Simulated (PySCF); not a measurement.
# Finite-field polarisability of Ge⁻ (germanium, charge -1)

[Ar] 3d10 4s2 4p3, high-spin 4S determinant. All numbers are calculated (PySCF 2.14, the spin-free X2C one-electron Hamiltonian (Gaussian nucleus), in x2c-TZVPPall with one added diffuse shell each of s, p, d type (7s6p5d1f, 57 functions)). Frozen: [Ar] 3d10. Energy changes in a uniform field (μhartree):

| axis | F (au) | HF | MP2 | CCSD | CCSD(T) |
| --- | --- | --- | --- | --- | --- |
| x | 0.0013 | -99.840 | -97.559 | -99.282 | -99.934 |
| x | 0.0026 | -399.852 | -390.574 | -397.518 | -400.112 |

(1) Derive α along x at CCSD(T) from the two fields.

(2) And the mean polarisability at each level?

The polarisability of an anion needs two sets of diffuse s and p functions; this basis lacks them, so these values show the method and not the converged property.

## Answers

(1) With ΔE = −αF²/2 − γF⁴/24, α = −(16 ΔE(F) − ΔE(2F))/(6F²) = 118.2 bohr³.

(2) HF 118.1, MP2 115.4, CCSD 117.5, CCSD(T) 118.2 bohr³.
